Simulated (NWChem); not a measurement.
Species: CH$_{6}$BClO; SMILES of its parts ClB.CO

```xyz
10

B      0.9982    -0.2656     0.2892
H      1.0146    -0.0675     1.4908
H      2.0753    -0.3494    -0.2652
Cl    -0.2076    -1.5472    -0.2065
C     -0.7983     1.6552     0.1962
O      0.4107     1.1235    -0.3530
H     -0.6478     1.9605     1.2422
H     -1.5267     0.8377     0.1497
H     -1.1324     2.4982    -0.4227
H      1.1238     1.7761    -0.3509
```
Atoms are numbered in this order, from 1.

Level: PBE0/def2-SVP (NWChem), optimised geometry, unscaled harmonic frequencies. 

```csv
frequency (cm⁻¹),IR intensity (km/mol)
116,5.5
180,0.6
242,3.3
345,18.7
550,120.2
591,74.0
742,61.5
846,8.1
935,26.6
1040,104.5
1097,119.0
1179,16.7
1186,36.6
1195,76.2
1352,34.1
1447,3.0
1469,10.4
1483,11.6
2508,152.9
2591,198.4
3076,23.6
3190,8.1
3222,0.4
3846,125.1
```

| Quantity | Value |
|---|---|
| zero-point energy | 49.2 kcal/mol |
| thermal correction to the enthalpy at 298.15 K (with zero-point energy) | 53.4 kcal/mol |
| heat capacity Cv | 18.7 cal/(mol K) |
| entropy at 298.15 K and 1 atm (symmetry number 1) | 74.9 cal/(mol K) |
| dipole moment | 5.76 D |

Rigid rotor and harmonic oscillator.
